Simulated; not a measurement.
The structure below was handed to an optimiser as a first guess. AlGaBr2, start arrangement: linear.

```xyz
4

Al     0.0000     0.0000    -1.2175
Ga     0.0000     0.0000     1.2125
Br     0.0000     0.0000    -3.6275
Br     0.0000     0.0000     3.6325
```
Charge 0, spin multiplicity 1.

Calculation: B3LYP (VWN5)-D3(BJ)/def2-TZVP, restricted.

After 8 energy evaluations the energy has fallen by 47.4 kcal/mol and it ends as separated AlBr + BrGa (closest contact Al1···Ga2 4.4 Å). Against the start: No longer counted as bonds: Al1–Ga2 (2.43 → 4.41 Å). The end point (C∞v): not tested (no Hessian).

Final geometry:
```xyz
4

Al     0.0000     0.0000    -2.2208
Ga     0.0000     0.0000     2.1865
Br     0.0000     0.0000    -4.5543
Br     0.0000     0.0000     4.5886
```

Another start of this set ends 12.8 kcal/mol lower at this level ([Al]1<-[Br][Ga]<-[Br]1; C2v). Distances between the pieces and their soft modes are only loosely converged. Bonds are judged by distance (1.2 times the sum of covalent radii, 1.32 for bridging hydrogen, 1.5 where pieces are held stiffly; atoms across a flat four-ring of two O, N, S or halogen bridges, and doubly bridged s-block atoms, are not joined).
